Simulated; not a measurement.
The numbers below are computed, except where a source is named.
Task: The mean radii <r> (bohr) of the occupied orbitals of an atom or ion are listed with their occupations. Code: a radial shooting solver on a logarithmic mesh with Libxc functionals. Model: Dirac Kohn-Sham, PBE, spin-unpolarised, spherical densities, point nucleus.

| orbital | occ. | <r> |
|---|---|---|
| 1s1/2 | 2 | 0.01479 |
| 2s1/2 | 2 | 0.06144 |
| 2p1/2 | 2 | 0.05011 |
| 2p3/2 | 4 | 0.05967 |
| 3s1/2 | 2 | 0.1598 |
| 3p1/2 | 2 | 0.1506 |
| 3p3/2 | 4 | 0.1679 |
| 3d3/2 | 4 | 0.1453 |
| 3d5/2 | 6 | 0.1505 |
| 4s1/2 | 2 | 0.3499 |
| 4p1/2 | 2 | 0.3495 |
| 4p3/2 | 4 | 0.3849 |
| 4d3/2 | 4 | 0.3850 |
| 4d5/2 | 6 | 0.3960 |
| 4f5/2 | 6 | 0.3944 |
| 4f7/2 | 8 | 0.4001 |
| 5s1/2 | 2 | 0.7504 |
| 5p1/2 | 2 | 0.7892 |
| 5p3/2 | 4 | 0.8717 |
| 5d3/2 | 4 | 1.015 |
| 5d5/2 | 6 | 1.048 |
| 6s1/2 | 2 | 1.739 |
| 6p1/2 | 2 | 1.985 |
| 6p3/2 | 3 | 2.224 |

Name the element and its charge. Open shells, if any, fill j = l - 1/2 first.

Result: Z = 87, francium, charge +2: Fr2+ in [Hg] 6p5. The 1s radius gives Z: for a bare nucleus <r> = (2 gamma + 1)/(2Z) with gamma = sqrt(1 - (Z/c)^2), 0.01463 bohr for Z = 87, and screening makes it slightly larger (0.01479 here). The occupations add up to 85, and the charge is Z minus that.

Run time: the run behind this needed 0.26 s of wall time on one thread (processor not recorded).
